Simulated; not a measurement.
## A rate constant, worked out

An elementary step of AlH2Br, singlet (AlH₂Br ([AlH2][Br]) → AlH + HBr; Al–Br, Al–H broken or loosened, Br–H formed or tightened). The start structure is the reactant molecule, and the electronic barrier above it is 3.062 eV by CCSD(T) at an estimated basis limit (MP2 extrapolated from triple and quadruple zeta, plus CCSD(T) − MP2 in triple zeta). Basis: def2-TZVPP and def2-QZVPP; cores frozen in the correlated methods. Filled d shells of the heavier atoms are correlated. The def2 sets are not built for correlating such inner shells, so the correlated values are less sure here. Extrapolation: Hartree–Fock as exp(−7.88 √X), correlation as X^−2.97. Harmonic wavenumbers at PBE0-D4/def2-TZVP, in cm⁻¹:

Start: 414, 488, 589, 770, 1957, 1975.

Saddle: 474i, 249, 458, 591, 1263, 1820.

(1) Work out the transition-state-theory rate constant at 400 K from these numbers alone (harmonic vibrations; rotation, path degeneracy and anharmonicity left out), and the Wigner tunnelling factor. Use 1 cm⁻¹ = 1.2398 × 10⁻⁴ eV and k_B = 8.617 × 10⁻⁵ eV/K.

The T1 diagnostic stays at or below 0.012. The restricted Hartree–Fock reference is unstable towards an unrestricted one at one or more of these structures.

Results:

(1) Zero-point energies, half the sums: start 6193/2 cm⁻¹ = 0.3839 eV; saddle, real modes only, 4381/2 cm⁻¹ = 0.2716 eV.
Barrier with zero-point energy: 3.062 + 0.2716 − 0.3839 = 2.9497 eV.
k_BT = 0.03447 eV, so the barrier is 85.57 k_BT.
Vibrational partition functions from the zero-point level, ln q = −Σ ln(1 − exp(−hν/k_BT)): start 0.640, saddle 0.878.
k = (k_BT/h) exp(ln q‡ − ln q) exp(−E0/k_BT), with log₁₀(k_BT/h in s⁻¹) = 12.92: log₁₀ k = 12.92 + (0.238 − 85.57)/2.3026 = -24.14, so k ≈ 7 × 10^(-25) s⁻¹.
Wigner factor: 1 + (hν‡/k_BT)²/24 = 1 + (1.70)²/24 = 1.12. A change of 1 kcal/mol (0.043 eV) in the barrier would change k by a factor of 3.5 at this temperature.

Labels in which every atom is bracketed show which atoms are joined, not bond orders.

For scale, one of the runs: CCSD(T)/def2-TZVPP, 118 basis functions, launched by `dft run in.yaml --threads 2 --pin off --events-out ev --progress --plain --max-ram 4352MiB`. The run took about 4.1 s on 2 CPU threads of an Intel Xeon Platinum 8559C (shared host).
